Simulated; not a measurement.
`NC[CH2][SbH2]` + H₂ → `C[CH2][SbH2]` + NH₃  (hydrogenolysis of a C–N bond)

Computed with an electronic-structure code on PBE0-D4/def2-TZVP structures; ΔE is electronic, products minus reactants. CBS: MP2 limit from def2 TZ/QZ plus the TZ coupled-cluster correction, frozen cores. This one scheme is used for every species. Functionals use def2-TZVPP. def2 core potentials past Kr. For Sb outer-core shells are correlated without core-valence functions, which leaves a few kJ/mol of doubt a bond. Each species was taken in one conformer, which may not be the lowest.

`NC[CH2][SbH2]`:

```xyz
12

N     1.376   -0.331    1.334
C     0.454    0.285    0.388
C    -0.349   -0.777   -0.333
Sb   -1.680   -0.033   -1.869
H     1.972    0.369    1.759
H     0.864   -0.778    2.085
H     1.050    0.845   -0.339
H    -0.236    1.010    0.847
H     0.319   -1.499   -0.809
H    -0.978   -1.336    0.367
H    -0.502    1.012   -2.541
H    -2.292    1.232   -0.890
```

H₂:

Z-matrix (Å, degrees):
```
H
H 1 0.746
```

`C[CH2][SbH2]`:

```xyz
10

C    -0.775   -0.722    0.366
C     0.601   -0.528   -0.241
Sb    1.184    1.534   -0.578
H    -1.000   -1.784    0.507
H    -1.555   -0.299   -0.271
H    -0.852   -0.234    1.341
H     0.681   -1.020   -1.214
H     1.382   -0.956    0.392
H     0.656    2.049    0.968
H    -0.323    1.960   -1.271
```

NH₃:

Z-matrix (Å, degrees):
```
N
H 1 1.013
H 1 1.013 2 107.1
H 1 1.013 2 107.1 3 -114.5
```

| species | CAM-B3LYP energy (Eh) |
| --- | --- |
| `NC[CH2][SbH2]` | -375.97561 |
| H₂ | -1.17158 |
| `C[CH2][SbH2]` | -320.62662 |
| NH₃ | -56.55755 |

Task: Work out ΔE.

Result: ΔE = (-320.62662) + (-56.55755) − (-375.97561) − (-1.17158) = -0.03698 Eh = -97.1 kJ/mol. CCSD(T)/CBS gives -92.4 kJ/mol.

Task: What do rigid-rotor, harmonic-oscillator terms from PBE0-D4/def2-TZVP frequencies (298.15 K, 1 bar) make of the CCSD(T)/CBS value? (Estimate.)

Result: the program gave: ΔZPE = +17.2 kJ/mol, ΔH = -77.1 kJ/mol, ΔS = 32 J/(mol·K), ΔG = -86.6 kJ/mol.

Largest T1 diagnostic among the species: 0.012.

From PBE to PBE0 (25 % exact exchange), in def2-TZVPP and without D4, ΔE moves by −3.0 kJ/mol. In def2-TZVPP, CCSD(T) changes the Hartree–Fock value by +14.1 kJ/mol (the triples alone add +3.6 kJ/mol) and MP2 changes it by +15.5 kJ/mol. Leaving LDA and LC-ωPBE aside and taking each functional with its dispersion term where it has one, the values, not all of them listed here, spread over 14.7 kJ/mol, from B97M-V to revPBE-D4. LDA lies +9.4 kJ/mol from PBE without D4.

Wall-clock times of runs on species here (2 to 12 atoms): revPBE-D4/def2-TZVPP single point (4 runs), 0.1 to 2.8 s each; LC-wPBE/def2-TZVPP single point (2 runs), 0.75 to 3.4 s each; PBE-D4/def2-TZVPP single point (4 runs), 0.1 to 3.6 s each; B97M-V/def2-TZVPP single point (4 runs), 0.15 to 14 s each; CCSD(T)/def2-TZVPP single point (4 runs), 0.1 s to 5.1 min each; PBE0-D4/def2-TZVP vibrational analysis (4 runs), 0.15 s to 3.1 min each. They ran on 2 to 4 threads of AMD EPYC 7R13 or Arm Neoverse V1 (where recorded). Some hosts were shared with other jobs. The program was a development build.
